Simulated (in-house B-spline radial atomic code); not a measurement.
Configurations of the rutherfordium ion Rf⁷⁺, with energies counted from [Rn] 5f11. Method: Dirac-Hartree-Fock, average of configuration, Fermi nucleus of rms radius 5.95324 fm. Calculated with a radial B-spline atomic code at the basis-set limit. Energies include first-order Breit, QED and recoil terms.

Occupations are held fixed; configurations that lie above the ionisation limit could autoionise.

| configuration | E - E(ref) (eV) | highest orbital | its <r> (bohr) |
| --- | --- | --- | --- |
| [Xe] 4f14 5d10 5f11 6s2 6p5 7s1 | 56.093 | 7s1/2 | 2.221 |
| [Rn] 5f10 9d1 | 103.68 | 9d5/2 | 7.369 |
| [Xe] 4f14 5d10 5f11 6s2 6p5 6g1 | 106.99 | 6g7/2 | 4.993 |
| [Rn] 5f10 8g1 | 110.72 | 8g7/2 | 9.885 |
| [Xe] 4f14 5d9 5f11 6s2 6p6 10p1 | 273.61 | 10p3/2 | 8.767 |
| [Xe] 4f14 5d9 5f11 6s2 6p6 10g1 | 283.24 | 10g7/2 | 16.34 |

Q: Order these further configurations by energy, lowest first.
A. [Xe] 4f14 5d10 5f11 6s2 6p5 9d1
B. [Xe] 4f14 5d10 5f11 6s2 6p5 8g1
C. [Xe] 4f14 5d10 5f11 6s2 6p5 9g1
D. [Rn] 5f10 10d1
E. [Xe] 4f14 5d10 5f11 6s2 6p5 10s1

A: D (109.15 eV), A (111.02 eV), E (111.46 eV), B (118.03 eV), C (121.06 eV).

Q: How far above the reference does [Xe] 4f14 5d9 5f11 6s2 6p6 9g1 lie?

A: 281.06 eV; its least bound orbital is 9g7/2 with <r> = 12.91 bohr.

Q: How far above the reference does [Rn] 5f10 9s1 lie?

A: 95.62 eV; its least bound orbital is 9s1/2 with <r> = 5.59 bohr.

Run times: 14 timed runs behind this needed 1.6 to 3 s of wall time each (median 1.9 s), on one thread (processor not recorded).
